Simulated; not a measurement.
C$_{2}$H$_{6}$Al (SMILES [CH3][Al+][CH3]), charge +1, singlet, at a GFN2-xTB geometry (such geometries of metal compounds can be far from the true shape).

Here is a job for the program.
Input:
```yaml
crystal:
  periodic: [false, false, false]
  atoms:
    - {symbol: Al, position_ang: [-0.00000000, 0.00000000, -0.00000000]}
    - {symbol: C, position_ang: [1.50720605, 0.20042735, -1.23909353]}
    - {symbol: H, position_ang: [2.19275998, -0.66045124, -1.17828475]}
    - {symbol: H, position_ang: [2.09155963, 1.10777030, -1.01536712]}
    - {symbol: H, position_ang: [1.16035750, 0.27671081, -2.28248740]}
    - {symbol: C, position_ang: [-1.50720605, -0.20042735, 1.23909353]}
    - {symbol: H, position_ang: [-2.07340287, -1.12374067, 1.03486934]}
    - {symbol: H, position_ang: [-2.20884983, 0.64552472, 1.15629899]}
    - {symbol: H, position_ang: [-1.16242441, -0.24581393, 2.28497092]}
basis:
  gaussian:
    orbitals: 6-311G__.json
total_charge: 1
magnetization: {spin_polarized: false}
correlation: {method: ccsd_t, electrons: all}
```
The basis file holds 6-311G** in the JSON format of the Basis Set Exchange.

Problem. What does this run give for the coupled-cluster correlation energy (without the perturbative part), number of basis functions, total energy, MP2 correlation energy, T1 diagnostic?

Solution. 
| Quantity | Result |
|---|---|
| coupled-cluster correlation energy (without the perturbative part) | -0.5610 Eh |
| number of basis functions | 99 |
| total energy | -321.5027 Eh |
| MP2 correlation energy | -0.5208 Eh |
| T1 diagnostic | 0.008 |
